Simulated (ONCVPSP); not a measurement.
**uranium: ONCV pseudisation with BLYP, scalar-relativistic reference atom.**

ONCVPSP 4.0.1 was run on this input:

```
# ATOM AND REFERENCE CONFIGURATION
# atsym  z   nc   nv     iexc    psfile
  U 92.00   13    3  -106131      upf
#
#   n    l    f
    1    0    2.00
    2    0    2.00
    2    1    6.00
    3    0    2.00
    3    1    6.00
    3    2   10.00
    4    0    2.00
    4    1    6.00
    4    2   10.00
    4    3   14.00
    5    0    2.00
    5    1    6.00
    5    2   10.00
    5    3    3.00
    6    0    2.00
    6    1    6.00
#
# PSEUDOPOTENTIAL AND OPTIMIZATION
# lmax
    3
#
#   l,   rc,      ep,       ncon, nbas, qcut
    0    1.75    0.00    4    9    3.90
    1    1.85    0.00    5    9    5.00
    2    1.45    0.25    3    7    7.20
    3    1.45    0.00    3    8   10.90
#
# LOCAL POTENTIAL
# lloc, lpopt,  rc(5),   dvloc0
    3    5    1.45    0.00
#
# VANDERBILT-KLEINMAN-BYLANDER PROJECTORs
# l, nproj, debl
    0    2    1.10
    1    2    1.00
    2    2    2.30
    3    0    1.80
#
# MODEL CORE CHARGE
# icmod, fcfact, rcfact
    0    0.00    0.00
#
# LOG DERIVATIVE ANALYSIS
# epsh1, epsh2, depsh
   -4.00    5.00    0.02
#
# OUTPUT GRID
# rlmax, drl
    6.00    0.01
#
# TEST CONFIGURATIONS
# ncnf
    4
# nvcnf
#   n    l    f
    5
    5    3    3.00
    6    0    2.00
    6    1    6.00
    6    2    1.00
    7    0    2.00
#
    5
    5    3    3.00
    6    0    2.00
    6    1    6.00
    6    2    1.00
    7    0    1.00
#
    4
    5    3    3.00
    6    0    2.00
    6    1    6.00
    6    2    1.00
#
    5
    5    3    3.00
    6    0    2.00
    6    1    6.00
    6    2    2.00
    7    0    1.00
#
```

Command:

```bash
oncvpsp.x < U.dat > U.out
```

Output (shortened: citation, most of the input echo, consistency checks and plot data are left out):

```
ONCVPSP  (Optimized Norm-Conservinng Vanderbilt PSeudopotential)
scalar-relativistic version 4.0.1

#   n    l    f        energy (Ha)
    1    0    2.00    -4.2681876E+03
    2    0    2.00    -7.9871849E+02
    2    1    6.00    -6.6323217E+02
    3    0    2.00    -2.0227045E+02
    3    1    6.00    -1.6468369E+02
    3    2   10.00    -1.3219550E+02
    4    0    2.00    -5.2151809E+01
    4    1    6.00    -3.9881883E+01
    4    2   10.00    -2.7572399E+01
    4    3   14.00    -1.4523318E+01
    5    0    2.00    -1.2228901E+01
    5    1    6.00    -8.4378976E+00
    5    2   10.00    -4.4604124E+00
    5    3    3.00    -9.3768464E-01
    6    0    2.00    -2.5835201E+00
    6    1    6.00    -1.6649751E+00

Reference configufation results
  iterations    21
  all-electron total energy (Ha)   -2.79789727D+04

Begin loop to  construct optimized pseudo wave functions
and semi-local pseudopoentials for all angular momenta

WARNING wellstate: negative energy specified for n= 7 l=  0
WARNING scattering state with energy  0.25000000
WARNING will be used for the first projector

   Wellstate for l =  0  n =  8
     eigenvalue =   0.2500
     asymptotic potential =   0.7500
     half-point radius =  3.1096

Calculating optimized projector #   1

 for l=   0

    Fraction of norm inside rc  0.758597
    Optimizing pswf for qcut=   3.90 a_B^-1,  ecut=   7.62 Ha
    Residual kinetic energy error=  1.55D-02 Ha

    Energy error per electron        Cutoff
         Ha          eV             Ha
         0.01000     0.27211        9.46
         0.00100     0.02721       66.99
         0.00010     0.00272       80.42
         0.00001     0.00027      108.06

Calculating optimized projector #   2

 for l=   0

    Fraction of norm inside rc  0.034683
    Optimizing pswf for qcut=   3.90 a_B^-1,  ecut=   7.62 Ha
    Residual kinetic energy error=  8.65D-03 Ha

    Energy error per electron        Cutoff
         Ha          eV             Ha
         0.01000     0.27211        7.33
         0.00100     0.02721       17.30
         0.00010     0.00272       50.79
         0.00001     0.00027       85.20

WARNING wellstate: negative energy specified for n= 7 l=  1
WARNING scattering state with energy  0.25000000
WARNING will be used for the first projector

   Wellstate for l =  1  n =  8
     eigenvalue =   0.2500
     asymptotic potential =   0.7500
     half-point radius =  4.2782

Calculating optimized projector #   1

 for l=   1

    Fraction of norm inside rc  0.583901
    Optimizing pswf for qcut=   5.01 a_B^-1,  ecut=  12.53 Ha
    Residual kinetic energy error=  1.98D-03 Ha

    Energy error per electron        Cutoff
         Ha          eV             Ha
         0.01000     0.27211        9.86
         0.00100     0.02721       15.11
         0.00010     0.00272       61.30
         0.00001     0.00027       74.47

Calculating optimized projector #   2

 for l=   1

    Fraction of norm inside rc  0.051050
    Optimizing pswf for qcut=   5.01 a_B^-1,  ecut=  12.53 Ha
    Residual kinetic energy error=  9.38D-04 Ha

    Energy error per electron        Cutoff
         Ha          eV             Ha
         0.01000     0.27211        8.13
         0.00100     0.02721       12.42
         0.00010     0.00272       51.63
         0.00001     0.00027       93.96

   Wellstate for l =  2  n =  7
     eigenvalue =   0.2500
     asymptotic potential =   0.7500
     half-point radius =  2.8801

   Wellstate for l =  2  n =  8
     eigenvalue =   2.5500
     asymptotic potential =   3.0500
     half-point radius =  2.8560

Calculating optimized projector #   1

 for l=   2

    Fraction of norm inside rc  0.036058
    Optimizing pswf for qcut=   7.21 a_B^-1,  ecut=  25.96 Ha
    Residual kinetic energy error=  1.34D-03 Ha

    Energy error per electron        Cutoff
         Ha          eV             Ha
         0.01000     0.27211       17.95
         0.00100     0.02721       29.60
         0.00010     0.00272      116.09

Calculating optimized projector #   2

 for l=   2

    Fraction of norm inside rc  0.042064
    Optimizing pswf for qcut=   7.21 a_B^-1,  ecut=  25.96 Ha
    Residual kinetic energy error=  1.86D-03 Ha

    Energy error per electron        Cutoff
         Ha          eV             Ha
         0.01000     0.27211       13.29
         0.00100     0.02721       48.64
         0.00010     0.00272      150.22

Calculating optimized projector #   1

 for l=   3

    Fraction of norm inside rc  0.602881
    Optimizing pswf for qcut=  10.89 a_B^-1,  ecut=  59.35 Ha
    Residual kinetic energy error=  2.57D-06 Ha

    Energy error per electron        Cutoff
         Ha          eV             Ha
         0.01000     0.27211       37.83
         0.00100     0.02721       45.54
         0.00010     0.00272       51.36
         0.00001     0.00027       56.74

Construct Vanderbilt / Kleinmman-Bylander projectors

B matrix Hermiticity error, ll=   0
   1   2   -2.8315E-04

  Orthonormal projector coefficients  1.7234E+01  3.3233E+00

B matrix Hermiticity error, ll=   1
   1   2   -1.6741E-04

  Orthonormal projector coefficients  1.2071E+01  1.6089E+00

B matrix Hermiticity error, ll=   2
   1   2    9.3660E-05

  Orthonormal projector coefficients -1.2953E+01  6.2319E+00

Pseudoatom total energy  -49.564680

Diagnostic tests using Vanderbilt-Kleinman-Bylander pseudopotentials
  1 or more projectors used as specified by nproj input data

   l    rcore       rmatch      e in        delta e   norm test  slope test

   0   1.7599458   1.8133815  -2.5835201  -0.0000077   1.0001672   1.0001815
   0   1.7599458   1.8133815   0.2500000   0.0000267   1.0004328   1.0004328

   1   1.8572959   1.9136875  -1.6649751  -0.0000113   1.0000083   1.0000189
   1   1.8572959   1.9136875   0.2500000   0.0000075   1.0002436   1.0002436

   2   1.4533289   1.4974551   0.2500000  -0.0019498   1.0008119   1.0008119
   2   1.4533289   1.4974551   2.5500000  -0.0019713   1.0002522   1.0002522

   3   1.4533289   1.4974551  -0.9376846   0.0000028   1.0000010   0.9999356

 Testing for bound ghosts
   n   l    E NL Schr. Eq   E Basis Diag.   E Cutoff

       0                       -5.440474    112.72  WARNING - GHOST(-)
   1   0       -2.583528       -2.583513    112.72

   2   1       -1.664986       -1.664872    114.40

       2                       -4.227342    120.53  WARNING - GHOST(-)
   3   2       -0.817745       -0.760680    120.53

 Testing for highly-localized positive-energy ghosts
       l    <radius>/rc     E Basis Diag.   E Cutoff

       1        0.268537       -1.160677    114.40  WARNING - GHOST(+)

Test configuration 0

   n   l     f        eae           eps        diff
   1   0  2.0000-4268.18764433
   2   0  2.0000 -798.71849480
   2   1  6.0000 -663.23216609
   3   0  2.0000 -202.27044527
   3   1  6.0000 -164.68369214
   3   2 10.0000 -132.19549529
   4   0  2.0000  -52.15180926
   4   1  6.0000  -39.88188275
   4   2 10.0000  -27.57239929
   4   3 14.0000  -14.52331795
   5   0  2.0000  -12.22890100
   5   1  6.0000   -8.43789764
   5   2 10.0000   -4.46041242
   5   3  3.0000   -0.93768464   -0.93768180    2.85D-06
   6   0  2.0000   -2.58352007   -2.58352781   -7.75D-06
   6   1  6.0000   -1.66497509   -1.66498641   -1.13D-05

    Total energies and differences
      AE_ref= -2.79789727D+04  AE_tst= -2.79789727D+04  dif=  0.00D+00
      PS_ref= -4.95646800D+01  PS_tst= -4.95646800D+01  dif=  8.53D-14
      PSP excitation error= -8.53D-14

Test configuration 1

psatom: WARNING lschvkbb convergence error n,l,iter=   3   2  51
ea(ii),et,emin,emax -1.120242E-01 -1.008217E-01 -1.008217E-01 -1.008217E-01
run_config: WARNING for fully non-local PS atom, stg. 2
 WARNING no output for configuration 2

Test configuration 2

   n   l     f        eae           eps        diff
   1   0  2.0000-4267.57260531
   2   0  2.0000 -798.10385639
   2   1  6.0000 -662.61746946
   3   0  2.0000 -201.65849510
   3   1  6.0000 -164.07177430
   3   2 10.0000 -131.58327183
   4   0  2.0000  -51.54034873
   4   1  6.0000  -39.27046823
   4   2 10.0000  -26.96101927
   4   3 14.0000  -13.91218266
   5   0  2.0000  -11.61895874
   5   1  6.0000   -7.82804997
   5   2 10.0000   -3.85037193
   5   3  3.0000   -0.33697059   -0.33672153    2.49D-04
   6   0  2.0000   -1.97608837   -1.97609735   -8.99D-06
   6   1  6.0000   -1.06951166   -1.06960916   -9.75D-05
   6   2  1.0000   -0.28543166   -0.28565246   -2.21D-04
   7   0  1.0000   -0.34086708   -0.34091198   -4.49D-05

    Total energies and differences
      AE_ref= -2.79789727D+04  AE_tst= -2.79800836D+04  dif= -1.11D+00
      PS_ref= -4.95646800D+01  PS_tst= -5.06761508D+01  dif= -1.11D+00
      PSP excitation error=  6.30D-04

Test configuration 3

   n   l     f        eae           eps        diff
   1   0  2.0000-4267.83406554
   2   0  2.0000 -798.36401641
   2   1  6.0000 -662.87765401
   3   0  2.0000 -201.91800988
   3   1  6.0000 -164.33128695
   3   2 10.0000 -131.84278125
   4   0  2.0000  -51.79990416
   4   1  6.0000  -39.53001469
   4   2 10.0000  -27.22053398
   4   3 14.0000  -14.17163156
   5   0  2.0000  -11.87816516
   5   1  6.0000   -8.08724469
   5   2 10.0000   -4.10952982
   5   3  3.0000   -0.59380297   -0.59391694   -1.14D-04
   6   0  2.0000   -2.23506475   -2.23538702   -3.22D-04
   6   1  6.0000   -1.32622014   -1.32634644   -1.26D-04
   6   2  1.0000   -0.51969578   -0.51994254   -2.47D-04

    Total energies and differences
      AE_ref= -2.79789727D+04  AE_tst= -2.79796386D+04  dif= -6.66D-01
      PS_ref= -4.95646800D+01  PS_tst= -5.02309010D+01  dif= -6.66D-01
      PSP excitation error=  3.49D-04

Test configuration 4

psatom: WARNING lschvkbb convergence error n,l,iter=   3   2  49
ea(ii),et,emin,emax -1.186352E-01 -1.067717E-01 -1.067717E-01 -1.067717E-01
run_config: WARNING for fully non-local PS atom, stg. 2
 WARNING no output for configuration 5
```

Note: ghosts flagged at negative energy: s at -148.0 eV, d at -115.0 eV, p at -31.6 eV; no localised positive-energy state flagged. A true bound ghost makes a file unfit for plane-wave use.

The run took about 5.5 s on one core of a shared server CPU.
